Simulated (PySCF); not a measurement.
[Yb(NC)3(NH3)]−: from a saddle point downhill

PySCF 2.14.0, RKS PBE0, Yb def2-SVP with ECP28, N def2-SVP, C def2-SVP, H def2-SVP; non-relativistic Hamiltonian with scalar-relativistic core potentials where named; density fitting; no spin-orbit coupling. Relaxed within the symmetry of its start, the geometry (C3v) is

```xyz
11

Yb    0.0928   -0.0928    0.0928
N     1.1115    1.7426    1.1115
C     1.4452    2.8221    1.4452
N    -1.7426   -1.1115    1.1115
C    -2.8221   -1.4452    1.4452
N     1.1115   -1.1115   -1.7426
C     1.4452   -1.4452   -2.8221
N    -1.3536    1.3536   -1.3536
H    -1.9562    1.9562   -0.7941
H    -0.7941    1.9562   -1.9562
H    -1.9562    0.7941   -1.9562
```

and its lowest harmonic modes are -137, -37, -37, 48, 58, 58 cm⁻¹ (negative: unstable). It was moved along the lowest mode and relaxed again, within the group C3 that the move left.

(1) Where does it end, and how much lower?

(2) How do the contacts change?

(3) Is the end a minimum?

State: singlet.

Results:

(1) In C3, nearly C3v, 0.036 eV lower, after 20 steps:
```xyz
11

Yb    0.1115   -0.1115    0.1115
N     1.0439    1.7434    1.1806
C     1.3025    2.8526    1.4814
N    -1.7434   -1.1806    1.0439
C    -2.8526   -1.4814    1.3025
N     1.1806   -1.0439   -1.7434
C     1.4814   -1.3025   -2.8526
N    -1.3293    1.3293   -1.3293
H    -1.2023    2.3141   -1.0969
H    -1.0969    1.2023   -2.3141
H    -2.3141    1.0969   -1.2023
```

(2) 
```json
{"contact": "Yb1–N2 (NC)", "saddle (Å)": "2.333", "end (Å)": "2.335"}
{"contact": "Yb1–N4 (NC)", "saddle (Å)": "2.333", "end (Å)": "2.335"}
{"contact": "Yb1–N6 (NC)", "saddle (Å)": "2.333", "end (Å)": "2.335"}
{"contact": "Yb1–N8 (NH3)", "saddle (Å)": "2.505", "end (Å)": "2.496"}
```


(3) Probably not: 2 of the modes stay unstable (below −25 cm⁻¹), though so soft as to be near the noise; lowest modes -43, -43, 30, 55, 55, 64 cm⁻¹.

Timing: 4 timed runs behind this (inputs of 11 atoms) took 3 to 4.3 min of wall time each, on 4 threads of Intel Xeon 6975P-C (Granite Rapids). The hosts were shared, so the times are rough.
